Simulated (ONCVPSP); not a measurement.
**Lu: ONCV pseudisation with PBEsol, scalar-relativistic reference atom.**

The input file (ONCVPSP 4.0.1):

```
# ATOM AND REFERENCE CONFIGURATION
# atsym  z   nc   nv     iexc    psfile
  Lu 71.00   10    4  -116133      upf
#
#   n    l    f
    1    0    2.00
    2    0    2.00
    2    1    6.00
    3    0    2.00
    3    1    6.00
    3    2   10.00
    4    0    2.00
    4    1    6.00
    4    2   10.00
    4    3   14.00
    5    0    2.00
    5    1    6.00
    5    2    1.00
    6    0    2.00
#
# PSEUDOPOTENTIAL AND OPTIMIZATION
# lmax
    2
#
#   l,   rc,      ep,       ncon, nbas, qcut
    0    1.65    0.00    4    8    6.70
    1    2.00    0.00    4    7    7.10
    2    3.15    0.00    3    8    5.50
#
# LOCAL POTENTIAL
# lloc, lpopt,  rc(5),   dvloc0
    4    5    1.55    6.00
#
# VANDERBILT-KLEINMAN-BYLANDER PROJECTORs
# l, nproj, debl
    0    2    3.80
    1    1    0.70
    2    2    1.80
#
# MODEL CORE CHARGE
# icmod, fcfact, rcfact
    1    0.20    0.00
#
# LOG DERIVATIVE ANALYSIS
# epsh1, epsh2, depsh
   -4.00    5.00    0.02
#
# OUTPUT GRID
# rlmax, drl
    6.00    0.01
#
# TEST CONFIGURATIONS
# ncnf
    4
# nvcnf
#   n    l    f
    4
    5    0    2.00
    5    1    6.00
    5    2    1.00
    6    0    1.00
#
    4
    5    0    2.00
    5    1    6.00
    5    2    1.00
    6    0    0.00
#
    4
    5    0    2.00
    5    1    6.00
    5    2    0.00
    6    0    0.00
#
    4
    5    0    2.00
    5    1    6.00
    5    2    0.00
    6    0    2.00
#
```

Command:

```bash
oncvpsp.x < Lu.dat > Lu.out
```

Output (shortened: citation, most of the input echo, consistency checks and plot data are left out):

```
ONCVPSP  (Optimized Norm-Conservinng Vanderbilt PSeudopotential)
scalar-relativistic version 4.0.1

#   n    l    f        energy (Ha)
    1    0    2.00    -2.3233782E+03
    2    0    2.00    -3.9550422E+02
    2    1    6.00    -3.4795845E+02
    3    0    2.00    -8.9621588E+01
    3    1    6.00    -7.5356799E+01
    3    2   10.00    -5.8231652E+01
    4    0    2.00    -1.7830037E+01
    4    1    6.00    -1.3149356E+01
    4    2   10.00    -7.0471616E+00
    4    3   14.00    -3.5470226E-01
    5    0    2.00    -2.2448589E+00
    5    1    6.00    -1.1641845E+00
    5    2    1.00    -6.4965231E-02
    6    0    2.00    -1.7183639E-01

Reference configufation results
  iterations    41
  all-electron total energy (Ha)   -1.45588829D+04

Begin loop to  construct optimized pseudo wave functions
and semi-local pseudopoentials for all angular momenta

Calculating optimized projector #   1

 for l=   0

    Fraction of norm inside rc  0.885285
    Optimizing pswf for qcut=   6.70 a_B^-1,  ecut=  22.43 Ha
    Residual kinetic energy error=  4.33D-05 Ha

    Energy error per electron        Cutoff
         Ha          eV             Ha
         0.01000     0.27211       14.16
         0.00100     0.02721       18.13
         0.00010     0.00272       21.14
         0.00001     0.00027       55.87

Calculating optimized projector #   2

 for l=   0

    Fraction of norm inside rc  0.038820
    Optimizing pswf for qcut=   6.70 a_B^-1,  ecut=  22.43 Ha
    Residual kinetic energy error=  1.60D-05 Ha

    Energy error per electron        Cutoff
         Ha          eV             Ha
         0.01000     0.27211       10.48
         0.00100     0.02721       15.83
         0.00010     0.00272       19.72
         0.00001     0.00027       24.12

Calculating optimized projector #   1

 for l=   1

    Fraction of norm inside rc  0.887487
    Optimizing pswf for qcut=   7.10 a_B^-1,  ecut=  25.22 Ha
    Residual kinetic energy error=  1.91D-07 Ha

    Energy error per electron        Cutoff
         Ha          eV             Ha
         0.01000     0.27211        6.93
         0.00100     0.02721        9.37
         0.00010     0.00272       17.03
         0.00001     0.00027       20.63

   Wellstate for l =  2  n =  8
     eigenvalue =   1.7350
     asymptotic potential =   2.2350
     half-point radius =  6.1201

Calculating optimized projector #   1

 for l=   2

    Fraction of norm inside rc  0.653056
    Optimizing pswf for qcut=   5.51 a_B^-1,  ecut=  15.15 Ha
    Residual kinetic energy error=  4.99D-09 Ha

    Energy error per electron        Cutoff
         Ha          eV             Ha
         0.01000     0.27211        6.30
         0.00100     0.02721        8.41
         0.00010     0.00272       10.29
         0.00001     0.00027       11.68

Calculating optimized projector #   2

 for l=   2

    Fraction of norm inside rc  0.218605
    Optimizing pswf for qcut=   5.51 a_B^-1,  ecut=  15.15 Ha
    Residual kinetic energy error=  2.04D-07 Ha

    Energy error per electron        Cutoff
         Ha          eV             Ha
         0.01000     0.27211        7.89
         0.00100     0.02721       10.07
         0.00010     0.00272       11.76
         0.00001     0.00027       13.17

Construct Vanderbilt / Kleinmman-Bylander projectors

B matrix Hermiticity error, ll=   0
   1   2    2.1581E-04

  Orthonormal projector coefficients  1.0011E+01 -1.7565E+00

B matrix Hermiticity error, ll=   2
   1   2    6.7975E-05

  Orthonormal projector coefficients -1.1437E+00 -1.6247E-01

Model core correction analysis
  based on d2Exc/dn_idn_j

d2excae - all-electron derivatives

   -2.614685D-02   -2.286095D-02   -6.882427D-03   -1.466345D-03
   -2.286139D-02   -2.352202D-02   -1.044837D-02   -2.749479D-03
   -6.902947D-03   -1.056872D-02   -1.301229D-02   -9.004501D-03
   -1.502633D-03   -2.975503D-03   -9.568367D-03   -1.002458D-02

d2excps - pseudofunction derivatives with no core correction

   -4.502614D-02   -3.556532D-02   -8.611871D-03   -2.689304D-03
   -3.556711D-02   -3.241518D-02   -1.238388D-02   -3.677992D-03
   -8.632465D-03   -1.250375D-02   -1.499207D-02   -9.821452D-03
   -2.725621D-03   -3.903159D-03   -1.038312D-02   -1.074969D-02

rms 2nd derivative error    6.992474E-03

Polynomial model core charge

d2excps - pseudofunction derivatives with core correction

   -3.665905D-02   -2.944235D-02   -7.384176D-03   -2.235360D-03
   -2.944332D-02   -2.714892D-02   -1.073450D-02   -3.262012D-03
   -7.404744D-03   -1.085481D-02   -1.353973D-02   -9.140206D-03
   -2.271714D-03   -3.488057D-03   -9.704106D-03   -1.008082D-02

rms 2nd derivative error    3.648553E-03

Pseudoatom total energy  -42.011739

Diagnostic tests using Vanderbilt-Kleinman-Bylander pseudopotentials
  1 or more projectors used as specified by nproj input data

   l    rcore       rmatch      e in        delta e   norm test  slope test

   0   1.6509648   1.7010916  -2.2448589  -0.0000008   1.0001805   1.0001825
   0   1.6509648   1.7010916  -0.1718364   0.0000035   1.0000470   1.0000417

   1   2.0112737   2.0723403  -1.1641845  -0.0000015   0.9999970   1.0000014

   2   3.1500665   3.2457093  -0.0649652  -0.0000008   1.0000226   1.0000143
   2   3.1500665   3.2457093   1.7350348  -0.0000007   1.0000682   1.0000682

 Testing for bound ghosts
   n   l    E NL Schr. Eq   E Basis Diag.   E Cutoff

   1   0       -2.244860       -2.244857     96.72
   2   0       -0.171833       -0.074107     96.72

   2   1       -1.164186       -1.164105     38.52

   3   2       -0.064966       -0.063913     34.69

 Testing for highly-localized positive-energy ghosts
       l    <radius>/rc     E Basis Diag.   E Cutoff

Test configuration 0

   n   l     f        eae           eps        diff
   1   0  2.0000-2323.37821153
   2   0  2.0000 -395.50421633
   2   1  6.0000 -347.95844999
   3   0  2.0000  -89.62158821
   3   1  6.0000  -75.35679894
   3   2 10.0000  -58.23165170
   4   0  2.0000  -17.83003700
   4   1  6.0000  -13.14935638
   4   2 10.0000   -7.04716163
   4   3 14.0000   -0.35470226
   5   0  2.0000   -2.24485892   -2.24485977   -8.42D-07
   5   1  6.0000   -1.16418454   -1.16418605   -1.52D-06
   5   2  1.0000   -0.06496523   -0.06496605   -8.20D-07
   6   0  2.0000   -0.17183639   -0.17183291    3.49D-06

    Total energies and differences
      AE_ref= -1.45588829D+04  AE_tst= -1.45588829D+04  dif=  0.00D+00
      PS_ref= -4.20117386D+01  PS_tst= -4.20117386D+01  dif=  7.11D-15
      PSP excitation error= -7.11D-15

Test configuration 1

   n   l     f        eae           eps        diff
   1   0  2.0000-2323.62724347
   2   0  2.0000 -395.75189771
   2   1  6.0000 -348.20620746
   3   0  2.0000  -89.86888019
   3   1  6.0000  -75.60409935
   3   2 10.0000  -58.47893326
   4   0  2.0000  -18.07745598
   4   1  6.0000  -13.39680415
   4   2 10.0000   -7.29459369
   4   3 14.0000   -0.60206808
   5   0  2.0000   -2.49260225   -2.49496530   -2.36D-03
   5   1  6.0000   -1.41190637   -1.41366926   -1.76D-03
   5   2  1.0000   -0.29042168   -0.29104695   -6.25D-04
   6   0  1.0000   -0.37586691   -0.37617846   -3.12D-04

    Total energies and differences
      AE_ref= -1.45588829D+04  AE_tst= -1.45586113D+04  dif=  2.72D-01
      PS_ref= -4.20117386D+01  PS_tst= -4.17399775D+01  dif=  2.72D-01
      PSP excitation error= -1.69D-04

Test configuration 2

   n   l     f        eae           eps        diff
   1   0  2.0000-2323.92213374
   2   0  2.0000 -396.04477677
   2   1  6.0000 -348.49921769
   3   0  2.0000  -90.16069655
   3   1  6.0000  -75.89593389
   3   2 10.0000  -58.77080778
   4   0  2.0000  -18.36963001
   4   1  6.0000  -13.68909105
   4   2 10.0000   -7.58696013
   4   3 14.0000   -0.89430801
   5   0  2.0000   -2.78577317   -2.79331326   -7.54D-03
   5   1  6.0000   -1.70358191   -1.70939984   -5.82D-03
   5   2  1.0000   -0.55172754   -0.55423262   -2.51D-03

    Total energies and differences
      AE_ref= -1.45588829D+04  AE_tst= -1.45581254D+04  dif=  7.57D-01
      PS_ref= -4.20117386D+01  PS_tst= -4.12530952D+01  dif=  7.59D-01
      PSP excitation error= -1.17D-03

Test configuration 3

psatom: WARNING lschvkbb convergence error n,l,iter=   3   2   3
ea(ii),et,emin,emax -6.496605E-02 -7.146266E-02 -7.146266E-02 -7.146266E-02
run_config: WARNING for fully non-local PS atom, stg. 1
 WARNING no output for configuration 4

Test configuration 4

   n   l     f        eae           eps        diff
   1   0  2.0000-2323.70302042
   2   0  2.0000 -395.83097644
   2   1  6.0000 -348.28522142
   3   0  2.0000  -89.94617114
   3   1  6.0000  -75.68140456
   3   2 10.0000  -58.55666466
   4   0  2.0000  -18.15538622
   4   1  6.0000  -13.47507033
   4   2 10.0000   -7.37348913
   4   3 14.0000   -0.68127998
   5   0  2.0000   -2.57377799   -2.57780755   -4.03D-03
   5   1  6.0000   -1.48729234   -1.49076383   -3.47D-03
   6   0  2.0000   -0.40745838   -0.40823531   -7.77D-04

    Total energies and differences
      AE_ref= -1.45588829D+04  AE_tst= -1.45586883D+04  dif=  1.95D-01
      PS_ref= -4.20117386D+01  PS_tst= -4.18168155D+01  dif=  1.95D-01
      PSP excitation error= -3.66D-04
```

The run took about 4.1 s on one core of a shared server CPU.
